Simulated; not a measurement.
The numbers below are computed, except where a source is named.
Kinetic energies: the exact non-interacting value of the Kohn-Sham orbitals and orbital-free approximations, as 100 (|E| - |E exact|)/|E exact|, negative where the magnitude is too small. Species: Sb40+ [Ne] 3s1; Lr+ [Rn] 5f14 7s2; S+ [Ne] 3s2 3p3; Ar [Ar]. Code: a radial shooting solver on a logarithmic mesh with Libxc functionals. Model: non-relativistic Kohn-Sham, r2SCAN, spin-polarised, spherical densities, point nucleus; meta-GGA in the generalised Kohn-Sham scheme. Every spin shell is full or empty, so the densities are truly spherical. Functionals are evaluated on that one density, not self-consistently.

| functional | Sb40+ | Lr+ | S+ | Ar |
|---|---|---|---|---|
| exact (hartree) | 4873.30 | 33557.3 | 397.245 | 526.921 |
| Thomas-Fermi | -6.29 | -4.24 | -7.23 | -7.02 |
| von Weizsacker | -45.09 | -67.49 | -39.14 | -41.53 |
| TF + vW | +48.62 | +28.28 | +53.63 | +51.45 |
| TF + vW/9 | -0.19 | -0.63 | -0.47 | -0.52 |
| TF + vW/5 | +4.70 | +2.26 | +4.94 | +4.67 |
| LC94 | +0.49 | +0.05 | +0.22 | +0.19 |
| APBEK | +0.57 | +0.06 | +0.35 | +0.31 |
| revAPBEK | +0.87 | +0.18 | +0.71 | +0.65 |
| Perdew 92 | -0.17 | -0.62 | -0.45 | -0.51 |
| Thakkar | +0.13 | -0.83 | +0.01 | -0.07 |
| Pearson | -1.03 | -0.75 | -1.51 | -1.40 |
| LKT | +27.67 | +14.49 | +30.77 | +29.18 |
| PG1 | +22.47 | +11.27 | +24.94 | +23.54 |
| DePristo-Kress | +0.45 | -0.19 | +0.11 | +0.11 |
| Ernzerhof | +0.49 | -0.44 | +0.17 | +0.04 |

Cost: 4 timed runs behind this took 0.15 to 0.49 s of wall time each, on one thread (processor not recorded).
